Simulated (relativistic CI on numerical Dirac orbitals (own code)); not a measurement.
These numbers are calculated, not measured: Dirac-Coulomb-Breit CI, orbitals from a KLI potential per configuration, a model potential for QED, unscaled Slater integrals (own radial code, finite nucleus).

Configurations in the expansion (outside the closed core [Ne]): 3s2, 3s.3p, 3p2, 3s.3d, 3d2, 3p.3d, 3p.4s, 3s.4s, 3d.4s, 3s.4p, 3s.4d, 3s.4f, 3s.5s, 3s.5p, 4s2, 3s.5d, 3s.5f, 3s.5g, 3s.6s, 3s.6p, 3s.6d. Levels of other configurations are missing.

At this charge energies of transitions that change n are usually good to better than 1 %, and those within a shell (Δn = 0) to a few per cent.

Outline of the computed level scheme of Md XC. Lowest level of each configuration: 3s2 1S_0 at 0.00 eV; 3s.3p 3P°_0 at 237.89 eV; 3p2 3P_0 at 561.60 eV; 3s.3d 3D_1 at 2283.22 eV; 3p.3d 3F°_2 at 2535.83 eV; 3d2 3F_2 at 4588.26 eV; 3s.4s 3S_1 at 7066.71 eV; 3s.4p 3P°_0 at 7188.60 eV; 3p.4s 3P°_0 at 7345.89 eV.

Some strong electric-dipole decays among the lowest 43 levels: 3s.4s 1S_0 → 3s.3p 1P°_1 (2.8e+14 s⁻¹); 3p.4s 3P°_0 → 3p2 3P_1 (2.7e+14 s⁻¹); 3s.4s 3S_1 → 3s.3p 3P°_2 (2.3e+14 s⁻¹); 3s.4p 3P°_1 → 3s2 1S_0 (2.0e+14 s⁻¹); 3p.4s 3P°_1 → 3p2 1D_2 (1.4e+14 s⁻¹); 3s.4p 1P°_1 → 3s2 1S_0 (1.1e+14 s⁻¹); 3p2 1S_0 → 3s.3p 1P°_1 (8.4e+13 s⁻¹); 3p.4s 3P°_1 → 3s.3d 3D_2 (8.2e+13 s⁻¹).

LS names give the leading component of a level, which can be under half, so a name can repeat, a term be missing and a line seem to break the LS rules.

Cost: the calculation behind this took 0.84 s on one thread (processor not recorded).
